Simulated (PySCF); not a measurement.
A PySCF script (with the pyscf-properties extension) for the NMR shieldings of SMILES BrC1=CC=CC=CB1, C6H6BBr, on a GFN2-xTB geometry:

```python
import basis_set_exchange as bse
import numpy as np
from pyscf import gto, dft
from pyscf.prop import nmr

atoms = """
Br    3.302404    1.217935    0.049463
C     1.482631    0.570576    0.020470
C     1.391397   -0.791847    0.027198
C     0.225979   -1.582068    0.010435
C    -1.094205   -1.224488   -0.014894
C    -1.691194    0.053570   -0.032263
C    -1.086917    1.277429   -0.027073
B     0.390653    1.635401   -0.004140
H     2.314534   -1.363201    0.049451
H     0.419253   -2.648703    0.020067
H    -1.796195   -2.050751   -0.021459
H    -2.777035    0.028093   -0.052919
H    -1.782421    2.111249   -0.042443
H     0.700435    2.766332   -0.004060
"""
names = dict.fromkeys(["Br", "C", "B", "H"], "pcSseg-1")
basis = {el: gto.basis.parse(bse.get_basis(n, elements=[el], fmt="nwchem")) for el, n in names.items()}
mol = gto.M(atom=atoms, basis=basis, charge=0, verbose=0)
mf = dft.RKS(mol, xc="PBE0")
mf.grids.level = 2
mf.grids.alignment = dft.numint.BLKSIZE   # the property module wants whole blocks of grid points
mf.conv_tol = 1e-9
mf.kernel()

calc = nmr.RKS(mf)   # GIAO
C = mf.mo_coeff
Co = C[:, mf.mo_occ > 0]
resp = mf.gen_response(singlet=True, hermi=2)
def vind(x):   # induced exchange potential for any number of trial vectors
    d = np.einsum("pi,xij,qj->xpq", C, 2 * x.reshape(-1, C.shape[1], Co.shape[1]), Co, optimize=True)
    return np.einsum("xpq,pi,qj->xij", resp(d - d.transpose(0, 2, 1)), C, Co, optimize=True).ravel()
mo1, _ = nmr.rhf.solve_mo1(calc, with_cphf=vind)
sigma = calc.kernel(mo1)
for i, s in enumerate(sigma):   # ppm
    w = np.linalg.eigvalsh((s + s.T) / 2)
    print("%2d %-2s iso %8.1f  s11 %8.1f  s22 %8.1f  s33 %8.1f" % (i, mol.atom_pure_symbol(i), w.mean(), *w))
```

**Question.** What does it print?

**Answer.** 
```
 0 Br iso   1766.6  s11   1250.4  s22   1358.0  s33   2691.4
 1 C  iso      1.6  s11   -119.4  s22      8.7  s33    115.5
 2 C  iso     28.5  s11    -79.9  s22     32.5  s33    132.9
 3 C  iso     47.6  s11    -65.3  s22     45.0  s33    163.2
 4 C  iso     43.9  s11    -69.6  s22     40.0  s33    161.2
 5 C  iso     30.9  s11    -89.6  s22     21.8  s33    160.4
 6 C  iso     28.3  s11   -113.9  s22     19.3  s33    179.4
 7 B  iso     54.3  s11     14.0  s22     32.5  s33    116.3
 8 H  iso     22.9  s11     17.1  s22     20.6  s33     30.9
 9 H  iso     24.2  s11     19.8  s22     24.2  s33     28.5
10 H  iso     24.0  s11     20.0  s22     23.9  s33     28.2
11 H  iso     23.4  s11     19.4  s22     23.1  s33     27.7
12 H  iso     23.2  s11     20.3  s22     21.2  s33     28.2
13 H  iso     25.1  s11     21.8  s22     22.2  s33     31.2
```

These numbers come from an equivalent density-fitted implementation of the same equations, which agrees with the script to about 0.01 ppm for H and up to a few tenths of a ppm for heavy atoms, so last digits may differ.

Relativistic effects, spin–orbit coupling among them, are left out; they matter for Br and for the light atoms bonded to it.

Size and cost of the density-fitted run: 190 basis functions, 33 s wall time on 1 thread of an Arm Neoverse V1, shared host; peak memory 0.97 GiB.
